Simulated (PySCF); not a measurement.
A side-by-side comparison of computed properties.

First species: C3H7FOSi.
Numbering: `[F:1][C@@H:2]1[CH2:3][CH2:4][O:5][SiH2:6]1` (hydrogens: H7 on C2; H8, H9 on C3; H10, H11 on C4; H12, H13 on Si6)

Structure used (PBE0-D3(BJ)/def2-SVP), in Å, numbered top down from 1:
```
atom  x, y, z in Å
F1     0.0304   -0.7682   -1.8530
C2     0.0471   -0.9820   -0.4780
C3    -1.0851   -0.1981    0.1694
C4    -0.6567    1.2693    0.2346
O5     0.6934    1.3232    0.6591
Si6    1.5549   -0.0649    0.2664
H7    -0.0417   -2.0648   -0.2959
H8    -2.0295   -0.3373   -0.3817
H9    -1.2315   -0.5824    1.1938
H10   -0.7578    1.7375   -0.7615
H11   -1.2762    1.8448    0.9401
H12    2.6312    0.1873   -0.7313
H13    2.1281   -0.6945    1.4918
```

Second species: C3H12Ge2Si.
Bonds: Ge1–Ge2, Ge2–Si3, Si3–C4, C4–C5, C5–C6, C4–C6. Hydrogens: H7, H8, H9 on Ge1; H10, H11 on Ge2; H12, H13 on Si3; H14 on C4; H15, H16 on C5; H17, H18 on C6.

Levels: CAM-B3LYP/def2-SVPD for HOMO energy, LUMO energy, HOMO–LUMO gap and static isotropic polarisability; TDDFT CAM-B3LYP/def2-SVPD for lowest singlet excitation; TDA CAM-B3LYP/def2-SVPD for lowest triplet excitation (Tamm–Dancoff); ΔSCF CAM-B3LYP/def2-SVPD for vertical ionisation energy. Geometries: PBE0-D3(BJ)/def2-SVP. All species are isolated and taken at one optimised geometry, non-relativistic unless stated. Electronic properties by PySCF.

The conformers computed, where there is a choice (atom-mapped SMILES and torsion angles):
- `[GeH3:1][GeH2:2][SiH2:3][CH:4]1[CH2:5][CH2:6]1`: Ge1–Ge2–Si3–C4 76°, Ge2–Si3–C4–C5 39°

The conformers of `F[C@@H]1CCO[SiH2]1` aren't listed.

Values for the first species:

```
HOMO energy                              : -9.44 eV
LUMO energy                              : 1.10 eV
HOMO–LUMO gap                            : 10.54 eV
Lowest singlet excitation                : 7.08 eV
Lowest triplet excitation (Tamm–Dancoff) : 6.73 eV
Static isotropic polarisability          : 63.1 au
Vertical ionisation energy               : 10.30 eV
```

(1) Estimate the same properties for the second species, and the change in each.

Answers

(1) 
```tsv
property	first	second	second less first
HOMO energy	-9.44 eV	-8.87 eV	+0.57 eV
LUMO energy	1.10 eV	0.67 eV	-0.43 eV
HOMO–LUMO gap	10.54 eV	9.54 eV	-1.00 eV
lowest singlet excitation	7.08 eV	6.80 eV	-0.28 eV
lowest triplet excitation (Tamm–Dancoff)	6.73 eV	5.94 eV	-0.79 eV
static isotropic polarisability	63.1 au	129.7 au	+66.6 au
vertical ionisation energy	10.30 eV	9.50 eV	-0.80 eV
```

On the first: The polarisability is 9.35 Å³ as a volume (1 au = 0.148185 Å³), or 1.13 au for each of the 56 electrons. The vertical singlet–triplet gap S1 − T1 is 0.35 eV (TDDFT singlet less Tamm–Dancoff triplet; S1: HOMO→LUMO, weight 0.89; T1: HOMO→LUMO, weight 0.85).

On the second: S1 lies 2.74 eV below the HOMO–LUMO gap. The polarisability is 19.22 Å³ as a volume (1 au = 0.148185 Å³), or 1.20 au for each of the 108 electrons. The calculation is non-relativistic and has no spin–orbit coupling, an omission that weighs most on germanium.

Cost: of two timed runs behind this (TDDFT CAM-B3LYP/def2-SVPD; inputs of 13 to 18 atoms), the shorter took 1.7 min of wall time and the longer 12 min, on one thread of Arm Neoverse N1 or Arm Neoverse V1. The hosts were shared with other jobs.
